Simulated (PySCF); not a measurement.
Structure problem from calculated spectra and properties.

Formula: C5H6Si.

* NMR, other nuclei: isotropic shieldings of nuclei other than C and H, by class: 383 (1 Si) ppm [GIAO PBE0/pcSseg-1]
* Triplet: lowest triplet excitation (Tamm–Dancoff): 3.38 eV [TDA B3LYP/def2-SVPD]
* 13C NMR: chemical shifts (computed TMS as zero) by class: 168.8 (1 C), 134.8 (1 C), 89.9 (1 C), 85.4 (1 C), 19.0 (1 C) ppm [GIAO PBE0/pcSseg-1]
* 1H NMR: chemical shifts (computed TMS as zero) by class: 7.38 (1 H), 5.06 (2 H), 2.88 (1 H), 1.94 (2 H) ppm [GIAO PBE0/pcSseg-1]
* UV, first state: lowest singlet excitation: 4.82 eV (257 nm, f = 0.000) [TDDFT B3LYP/def2-SVPD]
* Polarisability: 86.6 au [B3LYP/def2-SVPD]
* Dipole: 0.94 D [B3LYP/def2-SVPD]
* Rotational structure: rotational constants A, B, C: 6.724, 1.977, 1.571 GHz [GFN2-xTB]

Gas-phase values; electronic properties from PySCF, density fitting. Levels stand in brackets. Geometry: GFN2-xTB; no solvent, vibrations or thermal averaging. NMR classes are plain means over equivalent atoms (diastereotopic ones count apart unless rotation or inversion swaps them), as if these changed places fast.

Problem. Give a SMILES that accounts for the data.

Solution. Numbering: `[CH:1]#[C:2][C:3]1=[CH:4][CH2:5][SiH2:6]1`. Its formula, C5H6Si, gives 4 degrees of unsaturation: 1 ring and 3 π bonds in the structure found. 5 carbons fall into 5 classes; from least to most shielded: alkene CH carbon [C4] (168.8 ppm), fully substituted alkene carbon [C3] (134.8 ppm), terminal alkyne carbon [C1] (89.9 ppm), alkyne carbon [C2] (85.4 ppm), ring sp3 carbon bound to silicon [C5] (19.0 ppm). Hydrogen classes from least to most shielded: 1 H on an alkene CH carbon, C4 (7.38 ppm), 2 H on an SiH2 silicon, Si6 (5.06 ppm), 1 H on a terminal alkyne carbon, C1 (2.88 ppm), 2 H on an sp3 carbon bound to silicon, C5 (1.94 ppm). The other shieldings belong to: 383 ppm, SiH2 silicon [Si6]. S1 is mainly HOMO−1→LUMO (weight 0.98); the largest Löwdin shares of the orbital it empties are 0.35 on the terminal alkyne carbon, 0.30 on the alkyne carbon, 0.13 on the fully substituted alkene carbon and 0.08 on the SiH2 silicon, of the orbital it fills 0.32 on the alkene CH carbon, 0.21 on the fully substituted alkene carbon, 0.15 on the terminal alkyne carbon and 0.12 on the alkyne carbon. The optimised geometry has point group Cs and is an asymmetric top. Structure: `[SiH2]1C(=CC1)C#C`. Computed isomers that give other values at the same levels: `C#CC1=C[SiH2]C1` (13C chemical shifts (computed TMS as zero) by class: 152.7 (1 C), 151.5 (1 C), 92.0 (1 C), 85.4 (1 C), 24.3 (1 C) ppm); `C#CC1([SiH3])C=C1` (13C chemical shifts (computed TMS as zero) by class: 122.5 (2 C), 96.6 (1 C), 65.3 (1 C), 1.0 (1 C) ppm); `C#C[SiH2]C1C=C1` (13C chemical shifts (computed TMS as zero) by class: 120.7 (2 C), 104.1 (1 C), 87.4 (1 C), 5.1 (1 C) ppm). The assignments are read from this structure; whether some other isomer fits the data as well wasn't checked.

Wall times with 12 atoms in the input: PBE0/pcSseg-1 NMR shielding (4 runs), 17 to 32 s each; TDDFT B3LYP/def2-SVPD, 35 s. They ran on one thread of Arm Neoverse N1 or Arm Neoverse V2. Each time covers all that its run computed. The hosts were shared with other jobs.
